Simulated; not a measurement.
`CC(C)[SiH]` + `CNC` → `CN(C)[SiH]` + `CCC` at 298.15 K and 1 bar (ligand exchange at the Si–C bond).

Gas-phase electronic energies from the program, PBE0-D4/def2-TZVP geometries. CBS: MP2 limit from def2 TZ/QZ plus the TZ coupled-cluster correction, frozen cores.

```
     species  CCSD(T)/CBS energy (Eh)  H − E (kJ/mol)  S (J/(mol·K))
`CC(C)[SiH]`               -407.98328           280.1          308.3
       `CNC`               -135.00321           256.9          271.4
`CN(C)[SiH]`               -424.06348           254.5          305.8
       `CCC`               -118.98051           285.9          268.4
```

H − E and S are ideal-gas, rigid-rotor, harmonic terms from PBE0-D4/def2-TZVP, for one conformer and one mirror image of each species. 1 Eh = 2625.50 kJ/mol, R = 8.31446 J/(mol·K).

Task: By hand: ΔE, ΔH, ΔS and ΔG.

Result: ΔE = (-424.06348) + (-118.98051) − (-407.98328) − (-135.00321) = -0.05750 Eh = -151.0 kJ/mol. Δ(H − E) = 254.5 + 285.9 − 280.1 − 256.9 = 3.4, so ΔH = -147.6 kJ/mol. ΔS = 305.8 + 268.4 − 308.3 − 271.4 = -5.5 J/(mol·K). ΔG = -147.6 − 298.15 × (-5.5)/1000 = -146.0 kJ/mol.

Task: By hand: the equilibrium constant, and the temperature at which ΔG would vanish if ΔH and ΔS stayed fixed.

Result: log₁₀ K = −ΔG/(RT ln 10) = 25.6. ΔG = 0 at ΔH/ΔS = 26836 K, far beyond where these terms or the molecules hold.

The number of gas molecules stays the same, so ΔS is small and ΔH decides. A doubt of 5 kJ/mol in ΔE shifts log₁₀ K by 0.9 here. Other conformers and mirror images would add mixing entropy, several J/(mol·K) or more a flexible species. These are equilibria of isolated gas molecules and say nothing of rates. Largest T1 diagnostic: 0.015 (customary marks: 0.02 for closed shells, 0.045 for open ones).

Wall times of runs on species here (10 to 12 atoms): PBE0-D4/def2-TZVP relaxation (4 runs), 11 to 36 s each; PBE0-D4/def2-TZVP vibrational analysis (4 runs), 67 s to 3.9 min each. They ran on 2 to 4 threads of Arm Neoverse V2 (where recorded). Some hosts were shared with other jobs. The program was a development build.
